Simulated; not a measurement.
Results at the PBE0-D4/def2-TZVP geometry: HOMO energy (ωB97M-V/def2-TZVPP) -9.39 eV; size of the dipole moment (PBE/def2-TZVPP) 2.30 D; HOMO energy (B3LYP/def2-TZVPP) -6.98 eV.

Each molecule was computed in one conformer, which needn't be the lowest.

(1) Which molecule gave them?
A. `[CH3][Ge]([CH3])([SH])[SH]`
B. `[CH3][GeH]([Cl])[SeH]`
C. `[CH3][Ge]([NH2])([Cl])[Cl]`
D. `[F][GeH]([F])[O][SiH3]`

## Answers

(1) B. The others give `[CH3][Ge]([CH3])([SH])[SH]`: -9.19, 1.41, -6.79; `[F][GeH]([F])[O][SiH3]`: -11.55, 1.69, -9.04; `[CH3][Ge]([NH2])([Cl])[Cl]`: -10.26, 3.54, -7.65.

B3LYP here is the variant with VWN-RPA as its local correlation; programs differ in this.

Wall-clock times of runs on species here: PBE0-D4/def2-TZVP vibrational analysis (2 runs), 98 s to 2.9 min each. They ran on 4 threads of AMD EPYC 9R45 or Arm Neoverse V1. Shared hosts; development build.
